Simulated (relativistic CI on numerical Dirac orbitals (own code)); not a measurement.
# Sensitivity of the levels of Ds⁴⁹⁺ to α and to the nuclear radius

These numbers are calculated, not measured: Dirac-Coulomb-Breit CI, KLI orbitals optimised for each configuration, derivatives by finite differences, unscaled Slater integrals, QED left out (own radial code, finite nucleus).

Configuration list (outside the closed core [Kr] 4d10): 4f¹⁴5s, 4f¹⁴5p, 4f¹⁴5d, 4f¹³5s², 4f¹⁴5f, 4f¹²5s5p², 4f¹³5s5p, 4f¹³5p². Levels of other configurations are missing.

With x = (α/α₀)² − 1 an excitation energy changes as ω = ω₀ + qx; K = 2q/ω₀ is the relative enhancement. Terms are leading LS components, so labels can repeat. The field-shift factor is F = δν/δ⟨r²⟩ for the transition from the lowest level.

Lowest level 4f¹⁴5s ²S1/2.

| Level | ω₀ (cm⁻¹) | q (cm⁻¹) | F (GHz/fm²) |
| --- | --- | --- | --- |
| 4f¹⁴5p ²P°1/2 | 895476 | 240200 | -22300 |
| 4f¹⁴5p ²P°3/2 | 2889635 | 3.631e+06 | -28000 |
| 4f¹³5s² ²F°7/2 | 3006080 | -4.667e+06 | 28800 |
| 4f¹³5s² ²F°5/2 | 3278936 | -4.419e+06 | 28900 |
| 4f¹³5s5p ⁴D7/2 | 3804665 | -4.454e+06 | 6670 |
| 4f¹³5s5p ²G9/2 | 3868647 | -4.436e+06 | 6600 |
| 4f¹³5s5p ²G7/2 | 3870477 | -4.428e+06 | 6560 |
| 4f¹³5s5p ²D5/2 | 3874689 | -4.431e+06 | 6560 |
| 4f¹³5s5p ⁴G5/2 | 4079716 | -4.204e+06 | 6760 |
| 4f¹³5s5p ²G7/2 | 4143551 | -4.186e+06 | 6660 |
| 4f¹³5s5p ²D5/2 | 4148442 | -4.175e+06 | 6650 |
| 4f¹³5s5p ⁴F3/2 | 4150446 | -3.238e+06 | 5600 |
| 4f¹⁴5d ²D3/2 | 4221117 | 2.79e+06 | -26800 |
| 4f¹⁴5d ²D5/2 | 4563556 | 4.105e+06 | -27800 |
| 4f¹³5p² ²F°7/2 | 4809216 | -4.188e+06 | -15700 |
| 4f¹³5p² ²F°5/2 | 5087803 | -3.935e+06 | -15700 |
| 4f¹³5s5p ⁴G11/2 | 5814732 | -1.002e+06 | 657 |
| 4f¹³5s5p ²D3/2 | 5831818 | -991100 | 611 |
| 4f¹³5s5p ⁴D5/2 | 5837121 | -994500 | 630 |
| 4f¹³5s5p ²F7/2 | 5845599 | -996800 | 640 |
| 4f¹³5s5p ⁴F9/2 | 5846770 | -996900 | 642 |
| 4f¹³5s5p ²D5/2 | 5944080 | -1.039e+06 | 993 |
| 4f¹³5s5p ²G9/2 | 5944133 | -1.04e+06 | 986 |

At this charge energies of transitions that change n are usually good to better than 1 %, and those within a shell (Δn = 0) to a few per cent.

Problem. Which transition from the lowest level has the largest |K|?

Solution. 4f¹³5s² ²F°7/2 at 3006080 cm⁻¹, K = -3.11.
